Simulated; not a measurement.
Problem. Neutral americium: order these configurations by energy. Calculated with a radial shooting solver on a logarithmic mesh with Libxc functionals: scalar-relativistic Kohn-Sham, LDA (Slater exchange, Perdew-Wang correlation), spin-polarised, spherical densities, finite nucleus; Fermi nuclear charge, rms radius of each element as measured or else 0.836 A^(1/3) + 0.57 fm. Open shells are filled with parallel spins first. [Rn] 5f6 6d1 7s2; [Rn] 5f6 7s2 7p1; [Rn] 5f7 6d1 7s1; [Rn] 5f7 7s1 7p1; [Rn] 5f7 7s2.

Solution. From the lowest, in eV above it: [Rn] 5f7 7s2 0.000; [Rn] 5f7 6d1 7s1 1.792; [Rn] 5f7 7s1 7p1 2.425; [Rn] 5f6 6d1 7s2 3.383; [Rn] 5f6 7s2 7p1 5.181.

Time and hardware: 5 timed runs behind this took 0.27 to 2.8 s of wall time each (median 0.27 s), on one thread (processor not recorded).
